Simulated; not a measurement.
Consider the ligand exchange at a Ga–S bond: `[SH][Ga]([Cl])[Cl]` + `O=C/C=C\O` → `[Cl][Ga-]1([Cl])[O]C=CC=[O+]1` + H₂S.

Program: an electronic-structure code. Geometries: PBE0-D4/def2-TZVP. ΔE: electronic, gas phase. CBS: MP2 limit from def2 TZ/QZ plus the TZ coupled-cluster correction, frozen cores. This one scheme is used for every species. For Ga outer-core shells are correlated without core-valence functions, which leaves a few kJ/mol of doubt a bond. Scalar relativity is left out up to krypton. One conformer a species, not always the lowest.

```csv
level,ΔE (kJ/mol)
CCSD/def2-SVP,-87.4
MP2/CBS(def2),-67.2
```

What does CCSD(T)/CBS give? (Estimate.)

Computed: -72.8 kJ/mol. The listed levels differ from it by -14.6, 5.6 kJ/mol.

Largest T1 diagnostic among the species: 0.018.

From r2SCAN to r2SCAN0 (25 % exact exchange), in def2-TZVPP and without D4, ΔE moves by −5.7 kJ/mol. Leaving LDA and LC-ωPBE aside and taking each functional with its dispersion term where it has one, the values, not all of them listed here, spread over 38.4 kJ/mol, from BHLYP-D4 to PBE-D4. LDA lies −8.0 kJ/mol from PBE without D4.

CCSD(T)/CBS has its own doubt, a few kJ/mol and more with outer-core shells, so smaller differences from it don't rank the levels.

Wall-clock times of runs on species here (3 to 11 atoms): LC-wPBE/def2-TZVPP single point, 2.6 s on one NVIDIA H100 GPU, with 3 threads; PBE0-D4/def2-TZVP vibrational analysis (4 runs), 2.9 s to 3 min each on 2 to 3 threads, plus one NVIDIA H100 GPU for one of the runs. The processor wasn't recorded. Some GPUs were shared, and the program was a development build.
